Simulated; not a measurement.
Species: Ts. Configuration: [Rn] 5f14 6d10 7s2 7p5 (a chosen configuration; the ground configuration is not known).

All-electron calculation, Dirac Kohn-Sham, relativistic LDA (MacDonald-Vosko exchange, VWN5 correlation), spin-unpolarised, spherical densities, finite nucleus; open shells fill j = l - 1/2 first; Fermi nuclear charge, rms radius 6.13 fm (estimated from 0.836 A^(1/3) + 0.57 fm). Program: a radial shooting solver on a logarithmic mesh with Libxc functionals.

Energy parts (eV):
| part | energy |
|---|---|
| total | -1450826.75 |
| kinetic | 2173043.60 |
| electron-nucleus | -4116830.69 |
| Hartree | 508182.71 |
| exchange-correlation | -15222.36 |

Orbitals (lengths in bohr, moments of r in powers of bohr):
[
 {"orbital": "1s1/2", "occ.": "2", "eigenvalue (eV)": "-214128.4", "<1/r>": "207.8", "small-component weight": "2.29e-01"},
 {"orbital": "2s1/2", "occ.": "2", "eigenvalue (eV)": "-44512.81", "<1/r>": "56.66", "small-component weight": "5.72e-02"},
 {"orbital": "2p1/2", "occ.": "2", "eigenvalue (eV)": "-43569.37", "<1/r>": "58.08", "small-component weight": "5.82e-02"},
 {"orbital": "2p3/2", "occ.": "4", "eigenvalue (eV)": "-29846.93", "<1/r>": "30.20", "small-component weight": "4.24e-02"},
 {"orbital": "3s1/2", "occ.": "2", "eigenvalue (eV)": "-12075.27", "<1/r>": "19.57", "small-component weight": "2.02e-02"},
 {"orbital": "3p1/2", "occ.": "2", "eigenvalue (eV)": "-11579.34", "<1/r>": "19.81", "small-component weight": "2.04e-02"},
 {"orbital": "3p3/2", "occ.": "4", "eigenvalue (eV)": "-8228.110", "<1/r>": "12.39", "small-component weight": "1.56e-02"},
 {"orbital": "3d3/2", "occ.": "4", "eigenvalue (eV)": "-7421.409", "<1/r>": "12.30", "small-component weight": "1.56e-02"},
 {"orbital": "3d5/2", "occ.": "6", "eigenvalue (eV)": "-6879.006", "<1/r>": "11.30", "small-component weight": "1.46e-02"},
 {"orbital": "4s1/2", "occ.": "2", "eigenvalue (eV)": "-3537.323", "<1/r>": "8.262", "small-component weight": "7.98e-03"},
 {"orbital": "4p1/2", "occ.": "2", "eigenvalue (eV)": "-3284.823", "<1/r>": "8.246", "small-component weight": "7.94e-03"},
 {"orbital": "4p3/2", "occ.": "4", "eigenvalue (eV)": "-2314.173", "<1/r>": "5.726", "small-component weight": "6.10e-03"},
 {"orbital": "4d3/2", "occ.": "4", "eigenvalue (eV)": "-1915.726", "<1/r>": "5.566", "small-component weight": "5.87e-03"},
 {"orbital": "4d5/2", "occ.": "6", "eigenvalue (eV)": "-1766.090", "<1/r>": "5.207", "small-component weight": "5.51e-03"},
 {"orbital": "4f5/2", "occ.": "6", "eigenvalue (eV)": "-1242.004", "<1/r>": "5.006", "small-component weight": "5.16e-03"},
 {"orbital": "4f7/2", "occ.": "8", "eigenvalue (eV)": "-1197.110", "<1/r>": "4.873", "small-component weight": "5.01e-03"},
 {"orbital": "5s1/2", "occ.": "2", "eigenvalue (eV)": "-967.3089", "<1/r>": "3.831", "small-component weight": "3.12e-03"},
 {"orbital": "5p1/2", "occ.": "2", "eigenvalue (eV)": "-850.1156", "<1/r>": "3.748", "small-component weight": "3.02e-03"},
 {"orbital": "5p3/2", "occ.": "4", "eigenvalue (eV)": "-561.4720", "<1/r>": "2.769", "small-component weight": "2.26e-03"},
 {"orbital": "5d3/2", "occ.": "4", "eigenvalue (eV)": "-389.3771", "<1/r>": "2.576", "small-component weight": "2.01e-03"},
 {"orbital": "5d5/2", "occ.": "6", "eigenvalue (eV)": "-349.6579", "<1/r>": "2.426", "small-component weight": "1.87e-03"},
 {"orbital": "6s1/2", "occ.": "2", "eigenvalue (eV)": "-201.3158", "<1/r>": "1.743", "small-component weight": "1.00e-03"},
 {"orbital": "6p1/2", "occ.": "2", "eigenvalue (eV)": "-155.8845", "<1/r>": "1.642", "small-component weight": "9.08e-04"},
 {"orbital": "5f5/2", "occ.": "6", "eigenvalue (eV)": "-142.5757", "<1/r>": "2.093", "small-component weight": "1.45e-03"},
 {"orbital": "5f7/2", "occ.": "8", "eigenvalue (eV)": "-133.4276", "<1/r>": "2.038", "small-component weight": "1.39e-03"},
 {"orbital": "6p3/2", "occ.": "4", "eigenvalue (eV)": "-88.3754", "<1/r>": "1.229", "small-component weight": "6.07e-04"},
 {"orbital": "6d3/2", "occ.": "4", "eigenvalue (eV)": "-33.8236", "<1/r>": "0.9995", "small-component weight": "4.13e-04"},
 {"orbital": "6d5/2", "occ.": "6", "eigenvalue (eV)": "-27.5778", "<1/r>": "0.9299", "small-component weight": "3.64e-04"},
 {"orbital": "7s1/2", "occ.": "2", "eigenvalue (eV)": "-23.5266", "<1/r>": "0.6932", "small-component weight": "2.01e-04"},
 {"orbital": "7p1/2", "occ.": "2", "eigenvalue (eV)": "-12.2515", "<1/r>": "0.5848", "small-component weight": "1.42e-04"},
 {"orbital": "7p3/2", "occ.": "3", "eigenvalue (eV)": "-4.7758", "<1/r>": "0.3973", "small-component weight": "6.52e-05"}
]

The highest occupied level is 7p3/2 at -4.776 eV. The electron density at the nucleus is 5.412e+07 e/bohr^3. The density falls to 0.001 e/bohr^3 at r = 4.88 bohr. Summed over all electrons, <r^2> = 97.64 bohr^2, which gives a Langevin (diamagnetic) susceptibility term of -77.3 x 10^-6 cm^3/mol.

Run time: the calculation behind this needed 0.23 s of wall time on one thread (processor not recorded).
